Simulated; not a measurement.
U39+, configuration [Kr] 4d10 4f7. All-electron calculation, Dirac Kohn-Sham, PBE, spin-unpolarised, spherical densities, finite nucleus; open shells fill j = l - 1/2 first; Fermi nuclear charge, rms radius 5.8571 fm. Program: a radial shooting solver on a logarithmic mesh with Libxc functionals.

X-ray form factor f0, the Fourier transform of the density (f0(0) = 53):

| sin(theta)/lambda (1/angstrom) | f0 (electrons) |
|---|---|
| 0.05 | 52.936 |
| 0.1 | 52.746 |
| 0.15 | 52.431 |
| 0.2 | 51.994 |
| 0.25 | 51.441 |
| 0.3 | 50.776 |
| 0.4 | 49.143 |
| 0.5 | 47.159 |
| 0.6 | 44.900 |
| 0.8 | 39.877 |
| 1 | 34.699 |
| 1.25 | 28.756 |
| 1.5 | 23.916 |
| 2 | 17.748 |

Timing: the calculation behind this took 0.14 s on one thread (processor not recorded).
